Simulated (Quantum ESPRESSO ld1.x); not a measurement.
The numbers below are computed, except where a source is named.
Np73+, 20 electrons, occupied as [Ar] 3d2.

Level of theory: scalar-relativistic Kohn-Sham, LDA (Slater exchange, Perdew-Wang correlation), spin-polarised, spherical densities, point nucleus; open shells are filled with parallel spins first (ld1.x of Quantum ESPRESSO 7.5).

Energy parts (hartree):
part                      energy
total                 -22508.518
kinetic                27614.849
electron-nucleus      -52160.623
Hartree                 2278.321
exchange-correlation    -241.066

Orbitals (lengths in bohr, moments of r in powers of bohr; <r^-3> diverges for s and p1/2; r(max) is where P^2 peaks):
| orbital | occ. | eigenvalue (hartree) | <1/r> | <r^2> | <r^-3> | r(max) |
|---|---|---|---|---|---|---|
| 1s up | 1 | -4601.46 | 125.4 | 0.0002535 | - | 0.0079 |
| 1s down | 1 | -4601.45 | 125.4 | 0.0002534 | - | 0.0079 |
| 2s up | 1 | -1039.90 | 29.73 | 0.003735 | - | 0.047 |
| 2s down | 1 | -1039.38 | 29.74 | 0.003733 | - | 0.047 |
| 2p up | 3 | -898.475 | 24.63 | 0.003345 | 50420 | 0.041 |
| 2p down | 3 | -898.022 | 24.64 | 0.003341 | 50480 | 0.041 |
| 3s up | 1 | -402.071 | 11.56 | 0.02194 | - | 0.131 |
| 3s down | 1 | -401.425 | 11.55 | 0.02196 | - | 0.131 |
| 3p up | 3 | -361.742 | 10.13 | 0.02290 | 14040 | 0.133 |
| 3p down | 3 | -361.115 | 10.12 | 0.02294 | 14000 | 0.133 |
| 3d up | 2 | -333.036 | 9.396 | 0.01826 | 1585 | 0.106 |
| 3d down | 0 | -332.257 | 9.389 | 0.01830 | 1582 | 0.106 |
| 4s up | 0 | -208.839 | 5.947 | 0.07823 | - | 0.264 |
| 4s down | 0 | -208.600 | 5.940 | 0.07837 | - | 0.266 |
| 4p up | 0 | -192.863 | 5.386 | 0.08389 | 5527 | 0.275 |
| 4p down | 0 | -192.637 | 5.379 | 0.08406 | 5514 | 0.275 |

The highest occupied level is 3d up at -9062.4 eV. The density falls to 0.001 e/bohr^3 at r = 0.47 bohr. For comparison, the ionisation energy in NIST's Atomic Spectra Database is 9270 eV (theoretical). In exact Kohn-Sham theory the highest level is minus the ionisation energy; the functional's error, spin-orbit coupling or QED terms that a run lacks, the filling of open shells and the uncertainty of a tabulated value can all part the two.

Beside tabulated values, note that scalar-relativistic runs lack spin-orbit coupling.

Timing: the calculation behind this took 0.75 s of wall time on one thread (processor not recorded).
